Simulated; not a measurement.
The gradient vanishes at this geometry of [AlCl(OH)]+.

```xyz
4

Al     0.5119     0.0000     0.0404
Cl     2.5222     0.0000     0.0881
O     -1.1071     0.0000     0.1938
H     -1.9270     0.0000    -0.3222
```
Charge +1, spin multiplicity 1.

Is this stationary point a minimum or a saddle point for PBE-D3(BJ)/def2-TZVP, restricted? Give the evidence from the Hessian.

Minimum. Vibrational wavenumbers (cm⁻¹): 157, 179, 346, 530, 1059, 3789. The finite-difference Hessian keeps the D3 coordination weights fixed.
